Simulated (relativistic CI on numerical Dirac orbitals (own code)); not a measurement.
# Line list: Electric-dipole lines, Es²¹⁺

Computed by Dirac-Coulomb-Breit CI, KLI orbitals optimised for each configuration, model QED, unscaled Slater integrals (own radial code, finite nucleus).

CI space (outside the closed core [Kr] 4d10 4f14): 5s2 5p6 5d10, 5s2 5p6 5d9 5f, 5s2 5p6 5d9 6s, 5s2 5p6 5d9 5g, 5s2 5p5 5d10 5f, 5s2 5p6 5d9 6p, 5s2 5p6 5d9 6d, 5s2 5p5 5d10 5g, 5s 5p6 5d10 5f, 5s2 5p5 5d10 6s, 5s2 5p6 5d9 7s, 5s2 5p6 5d9 6f, 5s2 5p6 5d9 7p, 5s2 5p5 5d10 6p, 5s 5p6 5d10 5g, 5s2 5p6 5d9 7d, 5s2 5p6 5d9 6g, 5s2 5p6 5d9 8s. Double excitations out of closed p, d and f shells are left out; levels of such configurations are missing from the list, as are those of other unlisted configurations, and high levels can miss mixing partners.

```tsv
λ vac (nm)	Lower	Upper	A (s⁻¹)	gf	Branching (%)
5.4516	5s2 5p6 5d9 6s 3D_2 [13]	5s2 5p5 5d10 6s 3P°_1 [149]	2.48e+12	3.31e+00	73.8
5.4708	5s2 5p6 5d9 5f 3H°_4 [18]	5s2 5p5 5d10 5f 3G_3 [160]	1.44e+12	4.51e+00	57.0
6.3233	5s2 5p6 5d10 1S_0 [1]	5s2 5p6 5d9 6p 1P°_1 [32]	1.47e+12	2.64e+00	93.7
6.6041	5s2 5p6 5d10 1S_0 [1]	5s2 5p6 5d9 5f 1P°_1 [29]	6.63e+12	1.30e+01	99.9
8.0117	5s2 5p6 5d9 5f 3P°_0 [4]	5s2 5p5 5d10 5f 3D_1 [72]	6.38e+11	1.84e+00	32.2
8.0618	5s2 5p6 5d9 5f 3P°_1 [5]	5s2 5p5 5d10 5f 3D_2 [74]	5.34e+11	2.60e+00	29.7
8.0959	5s2 5p6 5d9 5f 3P°_1 [5]	5s2 5p5 5d10 5f 3D_1 [72]	8.48e+11	2.50e+00	42.8
8.2094	5s2 5p6 5d9 5f 3D°_2 [6]	5s2 5p5 5d10 5f 3D_2 [74]	7.48e+11	3.78e+00	41.6
8.3443	5s2 5p6 5d9 5f 3F°_3 [9]	5s2 5p5 5d10 5f 3F_3 [73]	5.36e+11	3.92e+00	38.9
8.3645	5s2 5p6 5d9 5f 3F°_4 [14]	5s2 5p5 5d10 5f 3F_4 [76]	4.17e+11	3.93e+00	34.3
8.3738	5s2 5p6 5d9 5f 3G°_4 [10]	5s2 5p5 5d10 5f 3F_3 [73]	4.63e+11	3.41e+00	33.6
8.3768	5s2 5p6 5d9 5f 3H°_5 [7]	5s2 5p5 5d10 5f 3G_4 [70]	5.65e+11	5.35e+00	47.9
8.3940	5s2 5p6 5d9 5f 3H°_6 [8]	5s2 5p5 5d10 5f 3G_5 [71]	5.10e+11	5.93e+00	46.0
8.4296	5s2 5p6 5d9 5f 3G°_5 [15]	5s2 5p5 5d10 5f 3F_4 [76]	4.57e+11	4.38e+00	37.6
8.4447	5s2 5p6 5d9 6s 1D_2 [3]	5s2 5p5 5d10 6s 1P°_1 [60]	9.26e+11	2.97e+00	39.3
8.4638	5s2 5p6 5d9 6s 3D_3 [2]	5s2 5p5 5d10 6s 3P°_2 [58]	9.09e+11	4.88e+00	86.6
8.4705	5s2 5p6 5d9 6p 3F°_4 [30]	5s2 5p5 5d10 6p 3D_3 [121]	8.23e+11	6.20e+00	71.6
8.5164	5s2 5p6 5d9 5f 3G°_4 [10]	5s2 5p5 5d10 5f 3G_4 [70]	3.00e+11	2.94e+00	25.5
8.8949	5s2 5p6 5d9 5f 3H°_4 [18]	5s2 5p6 5d9 5g 3I_5 [78]	7.90e+11	1.03e+01	97.0
8.9218	5s2 5p6 5d9 5f 3H°_5 [7]	5s2 5p6 5d9 5g 3I_6 [65]	7.71e+11	1.20e+01	96.6
8.9239	5s2 5p6 5d9 5f 3G°_4 [10]	5s2 5p6 5d9 5g 1H_5 [67]	5.54e+11	7.27e+00	67.4
8.9312	5s2 5p6 5d9 5f 3G°_3 [22]	5s2 5p6 5d9 5g 3H_4 [84]	5.60e+11	6.03e+00	61.6
9.0713	5s2 5p6 5d9 5f 3G°_4 [24]	5s2 5p6 5d9 5g 3H_5 [83]	7.34e+11	9.96e+00	77.2
9.0897	5s2 5p6 5d9 5f 3H°_6 [8]	5s2 5p6 5d9 5g 3I_7 [63]	7.63e+11	1.42e+01	100.0
9.1057	5s2 5p6 5d9 5f 3F°_3 [9]	5s2 5p6 5d9 5g 3G_4 [62]	2.91e+11	3.25e+00	64.4
9.1192	5s2 5p6 5d9 5f 1F°_3 [23]	5s2 5p6 5d9 5g 3F_4 [82]	4.36e+11	4.90e+00	46.0
9.1243	5s2 5p6 5d9 5f 1H°_5 [21]	5s2 5p6 5d9 5g 1I_6 [79]	7.73e+11	1.25e+01	99.7
9.1490	5s2 5p6 5d9 5f 3G°_5 [15]	5s2 5p6 5d9 5g 3H_6 [68]	6.95e+11	1.13e+01	88.1
9.2400	5s2 5p6 5d9 5f 1F°_3 [16]	5s2 5p6 5d9 5g 1G_4 [66]	4.22e+11	4.87e+00	78.4
9.2885	5s2 5p6 5d9 5f 3F°_4 [14]	5s2 5p6 5d9 5g 3G_5 [64]	3.05e+11	4.33e+00	61.0
11.400	5s2 5p6 5d9 5f 3H°_6 [8]	5s2 5p6 5d9 6d 3G_5 [43]	1.19e+11	2.55e+00	48.4
14.953	5s2 5p6 5d9 6p 3F°_3 [26]	5s2 5p6 5d9 6d 3G_4 [39]	2.09e+11	6.32e+00	55.5
18.057	5s2 5p6 5d9 6s 3D_3 [2]	5s2 5p6 5d9 6p 3D°_3 [33]	6.97e+10	2.39e+00	58.9
18.343	5s2 5p6 5d9 6s 1D_2 [3]	5s2 5p6 5d9 6p 3D°_3 [33]	4.85e+10	1.71e+00	41.0
18.610	5s2 5p6 5d9 6s 3D_3 [2]	5s2 5p6 5d9 6p 3F°_4 [30]	1.09e+11	5.11e+00	100.0
18.664	5s2 5p6 5d9 6s 3D_2 [13]	5s2 5p6 5d9 6p 3F°_3 [36]	1.09e+11	4.00e+00	99.3
18.713	5s2 5p6 5d9 6d 3G_3 [49]	5s2 5p6 5d9 6f 3H°_4 [106]	2.00e+11	9.43e+00	91.7
18.719	5s2 5p6 5d9 6s 1D_2 [3]	5s2 5p6 5d9 6p 1D°_2 [31]	8.81e+10	2.31e+00	83.4
18.738	5s2 5p6 5d9 6d 3G_4 [39]	5s2 5p6 5d9 6f 3H°_5 [92]	1.99e+11	1.15e+01	91.9
19.994	5s2 5p6 5d9 6d 3G_5 [43]	5s2 5p6 5d9 6f 3H°_6 [96]	1.83e+11	1.42e+01	95.2
20.012	5s2 5p6 5d9 6d 3G_4 [52]	5s2 5p6 5d9 6f 3H°_5 [110]	1.82e+11	1.20e+01	95.3
20.100	5s2 5p6 5d9 6d 3F_4 [46]	5s2 5p6 5d9 6f 3G°_5 [100]	1.52e+11	1.01e+01	79.8
21.472	5s2 5p6 5d9 6f 3H°_6 [96]	5s2 5p6 5d9 6g 3I_7 [140]	1.84e+11	1.91e+01	99.8
22.080	5s2 5p6 5d9 6p 3F°_4 [30]	5s2 5p6 5d9 6d 3G_5 [43]	1.06e+11	8.56e+00	43.4
22.108	5s2 5p6 5d9 6p 3F°_3 [36]	5s2 5p6 5d9 6d 3G_4 [52]	1.06e+11	6.99e+00	43.8
```

Terms are leading LS components. Brackets give the number of a level in order of energy, since labels repeat. The list gives strong lines, with weight on those to low levels, without lines whose two gauges differ by over a factor of 2.5, among the lowest 195 of 199 levels, so that lines to higher ones, which can be the strongest, are missing. Levels whose partners in the same complex of configurations lie outside the list can be far off, and so can their lines. Rates are taken at the computed energies, electric ones in the length gauge.

At this charge energies of transitions that change n are usually good to better than 1 %, and those within a shell (Δn = 0) to a few per cent.

LS names give the leading component of a level, which can be under half, so a name can repeat, a term be missing and a line seem to break the LS rules.

Cost: the calculation behind this took 2.2 s (wall time) on one thread of Arm Neoverse V1. The host was shared with other jobs, which can slow a run.
